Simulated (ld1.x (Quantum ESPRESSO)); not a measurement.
## Pseudopotential generation for carbon (C): PAW, PBEsol, scalar-relativistic.

C (Z = 6), PAW, made with ld1.x (Quantum ESPRESSO) 7.5 (PBEsol, scalar-relativistic). Core [He], reference 2s2 2p0 (charge +2). Waves: 2s (bound): rcut 0.90, rcutus 1.10 bohr; 2s channel at -2.65 Ry: rcut 0.90, rcutus 1.10 bohr; 2p (bound, empty): rcut 1.85, rcutus 2.60 bohr; 2p channel at 2.3 Ry: rcut 1.85, rcutus 2.60 bohr; 3d channel at 0.2 Ry: rcut 2.05, rcutus 2.45 bohr; 3d channel at 1.5 Ry: rcut 2.05, rcutus 2.45 bohr. Local part: all-electron potential smoothed inside 0.90 bohr (lloc = -2). Core correction: Bessel-smoothed model core inside 1.10 bohr. Augmentation charge: BESSEL, radius 0.85 bohr.

All-electron outer shells of the reference configuration (PBEsol, scalar-relativistic, ld1.x):

```tsv
shell	level (eV)	outermost node (bohr)	outermost maximum (bohr)
2s	-40.18	0.37	1.13
2p	-31.58	–	1.02
```

(1) Does this generation succeed?

Answers

(1) No. ld1.x (Quantum ESPRESSO) 7.5 stopped with "new_paw_hamiltonian: negative rho": the spherical valence density built from the smooth waves and the augmentation charge turned negative at some radius.

Time and hardware: the calculation behind this lasted 0.11 s of wall time on one thread (processor not recorded).
